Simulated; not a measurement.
`C#[C][Zr]([F])([Cl])[Cl]` + CH₃OH → `C#[C][Zr]([Cl])([Cl])[O]C` + H–F at 600 K and 1 bar (ligand exchange at a Zr–F bond).

Gas-phase electronic energies from the program, PBE0-D4/def2-TZVP geometries. CBS: MP2 limit from def2 TZ/QZ plus the TZ coupled-cluster correction, frozen cores. This one scheme is used for every species. def2 core potentials past Kr. For Zr outer-core shells are correlated without core-valence functions, which leaves a few kJ/mol of doubt a bond. One conformer a species, not always the lowest.

```csv
species,CCSD(T)/CBS energy (Eh),H − E (kJ/mol),S (J/(mol·K))
`C#[C][Zr]([F])([Cl])[Cl]`,-1143.22758,123.4,492.4
CH₃OH,-115.61712,163.6,277.3
`C#[C][Zr]([Cl])([Cl])[O]C`,-1158.44434,245.6,579.0
H–F,-100.39570,42.3,194.0
```

H − E and S are ideal-gas, rigid-rotor, harmonic terms from PBE0-D4/def2-TZVP, for one conformer and one mirror image of each species. 1 Eh = 2625.50 kJ/mol, R = 8.31446 J/(mol·K).

Task: By hand: ΔE, ΔH, ΔS and ΔG.

Result: ΔE = (-1158.44434) + (-100.39570) − (-1143.22758) − (-115.61712) = 0.00466 Eh = 12.2 kJ/mol. Δ(H − E) = 245.6 + 42.3 − 123.4 − 163.6 = 0.9, so ΔH = 13.1 kJ/mol. ΔS = 579.0 + 194.0 − 492.4 − 277.3 = 3.3 J/(mol·K). ΔG = 13.1 − 600 × (3.3)/1000 = 11.1 kJ/mol.

Task: By hand: the equilibrium constant, and the temperature at which ΔG would vanish if ΔH and ΔS stayed fixed.

Result: log₁₀ K = −ΔG/(RT ln 10) = -1.0. ΔG = 0 at ΔH/ΔS = 3970 K, far beyond where these terms or the molecules hold.

The number of gas molecules stays the same, so ΔS is small and ΔH decides. A doubt of 5 kJ/mol in ΔE shifts log₁₀ K by 0.4 here. Other conformers and mirror images would add mixing entropy, several J/(mol·K) or more a flexible species. Modes under 60 cm⁻¹, often nearly free rotors, make the harmonic entropy too high. These are equilibria of isolated gas molecules and say nothing of rates. Largest T1 diagnostic: 0.016 (customary marks: 0.02 for closed shells, 0.045 for open ones).

Wall-clock times of runs on species here (2 to 11 atoms): PBE0-D4/def2-TZVP relaxation (4 runs), 0.76 s to 3.1 min each on 2 to 4 threads, plus one NVIDIA H100 GPU for one of the runs; PBE0-D4/def2-TZVP vibrational analysis (4 runs), 1.2 s to 2.9 min each on 2 to 4 threads, plus one NVIDIA H100 GPU for one of the runs. The processor was Arm Neoverse V1 (where recorded). Some hosts and some GPUs were shared with other jobs. The program was a development build.
